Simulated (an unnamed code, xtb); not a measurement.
Species: CCl2F, charge 0, multiplicity 2. It need not be the lowest isomer of its formula. SMILES: F[C](Cl)Cl

Atoms: C1, F2, Cl3, Cl4. Bonds: C1-F2, C1-Cl3, C1-Cl4.

Optimised bond lengths (Å) and angles (degrees) at several levels: GFN1-xTB with xtb; GFN2-xTB with xtb; B3LYP-D3(BJ)/def2-TZVP with the unnamed code.

| coordinate | GFN1-xTB | GFN2-xTB | B3LYP-D3(BJ)/def2-TZVP |
|---|---|---|---|
| C1-F2 | 1.339 | 1.343 | (withheld) |
| C1-Cl3 | 1.699 | 1.704 | (withheld) |
| F2-C1-Cl3 | 112.9 | 113.3 | 113.3 |
| Cl3-C1-Cl4 | 120.0 | 118.5 | (withheld) |

### Question
Fill in the missing entries.

### Answer

- C1-F2, B3LYP-D3(BJ)/def2-TZVP: 1.329
- C1-Cl3, B3LYP-D3(BJ)/def2-TZVP: 1.723
- Cl3-C1-Cl4, B3LYP-D3(BJ)/def2-TZVP: 117.7
